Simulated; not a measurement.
Mt V, 105 electrons, occupied as [Rn] 5f14 6d5. All-electron calculation, scalar-relativistic Kohn-Sham, r2SCAN, spin-unpolarised, spherical densities, finite nucleus; meta-GGA in the generalised Kohn-Sham scheme; Fermi nuclear charge, rms radius 6.02 fm (estimated from 0.836 A^(1/3) + 0.57 fm). Program: a radial shooting solver on a logarithmic mesh with Libxc functionals.

Unscreened Slater integrals over Kohn-Sham orbitals (cm^-1).

\begin{tabular}{lr}
integral & value \\ \hline
F0(6d,6d) & 116940 \\
F2(6d,6d) & 63347 \\
F4(6d,6d) & 42846 \\
F0(6d,5f) & 144370 \\
F2(6d,5f) & 44849 \\
F4(6d,5f) & 22748 \\
G1(6d,5f) & 16331 \\
G3(6d,5f) & 14516 \\
G5(6d,5f) & 11664 \\
F0(6d,6p) & 132170 \\
F2(6d,6p) & 66276 \\
G1(6d,6p) & 75001 \\
G3(6d,6p) & 47503 \\
F0(6d,6s) & 139140 \\
G2(6d,6s) & 36120 \\
F0(5f,5f) & 256620 \\
F2(5f,5f) & 130450 \\
F4(5f,5f) & 86762 \\
F6(5f,5f) & 64384 \\
F0(5f,6p) & 185440 \\
F2(5f,6p) & 75827 \\
G2(5f,6p) & 38101 \\
G4(5f,6p) & 30076 \\
F0(5f,6s) & 217410 \\
G3(5f,6s) & 58610 \\
F0(6p,6p) & 158810 \\
F2(6p,6p) & 87304 \\
F0(6p,6s) & 173850 \\
G1(6p,6s) & 103550 \\
F0(6s,6s) & 197010 \\
\end{tabular}

Derived for the open shells (J is the average intra-shell exchange parameter used in DFT+U). 6d: Racah B = F2/49 - 5 F4/441 = 807.0 cm^-1, C = 35 F4/441 = 3400 cm^-1, C/B = 4.21, F4/F2 = 0.676, J = (F2 + F4)/14 = 7585 cm^-1.

Cost: the run behind this took 0.21 s on one thread (processor not recorded).
